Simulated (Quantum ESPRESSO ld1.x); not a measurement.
Species: Lr2+. Configuration: [Rn] 5f14 7s1 (the NIST ground configuration). Calculated with ld1.x of Quantum ESPRESSO 7.5: Dirac Kohn-Sham, revPBE, spin-unpolarised, spherical densities, point nucleus.

Normalised radial functions P(r) = r R(r) (large component), r in bohr:

r           5d5/2    6s1/2
0.002337   0.0003   0.1457
0.002743   0.0005   0.1517
0.003193   0.0007   0.1558
0.003747   0.0011   0.1575
0.004362   0.0017   0.1560
0.005119   0.0027   0.1501
0.006008   0.0042   0.1388
0.006994   0.0063   0.1221
0.008207   0.0096   0.0974
0.009555   0.0142   0.0665
0.01121    0.0214   0.0262
0.01316    0.0319  -0.0212
0.01532    0.0461  -0.0710
0.01798    0.0671  -0.1248
0.02093    0.0946  -0.1720
0.02456    0.1333  -0.2105
0.02882    0.1838  -0.2285
0.03355    0.2436  -0.2184
0.03937    0.3181  -0.1722
0.04583    0.3961  -0.0929
0.05379    0.4774   0.0214
0.06312    0.5436   0.1493
0.07348    0.5738   0.2559
0.08623    0.5480   0.3169
0.1012     0.4412   0.2918
0.1178     0.2545   0.1745
0.1382    -0.0218  -0.0289
0.1609    -0.3231  -0.2443
0.1889    -0.6123  -0.4085
0.2216    -0.7842  -0.4230
0.258     -0.7651  -0.2609
0.3028    -0.5170   0.0553
0.3525    -0.0927   0.3838
0.4137     0.4547   0.6046
0.4854     0.9638   0.5740
0.5651     1.2884   0.2903
0.6632     1.3921  -0.1835
0.772      1.2769  -0.6473
0.906      1.0102  -0.9965
1.063      0.6975  -1.1224
1.238      0.4333  -1.0449
1.452      0.2295  -0.8284
1.691      0.1093  -0.5794
1.984      0.0427  -0.3445
2.329      0.0138  -0.1756
2.711      0.0039  -0.0793
3.181      0.0008  -0.0286
3.703      0.0001  -0.0089
4.346      0.0000  -0.0020
5.1        0.0000  -0.0004
5.937      0.0000  0.0000
6.968      0.0000  0.0000
8.111      0.0000  0.0000
9.519      0.0000  0.0000

5d5/2: eigenvalue -166.55 eV, 2 radial nodes at r = 0.137, 0.363 bohr, <r> = 0.715 bohr, 90 % of the charge inside 1.04 bohr. 6s1/2: eigenvalue -86.953 eV, 5 radial nodes at r = 0.0123, 0.0523, 0.135, 0.295, 0.626 bohr, <r> = 1.17 bohr, 90 % of the charge inside 1.67 bohr.

The run behind this took 2.1 s (wall time) on one thread (processor not recorded).
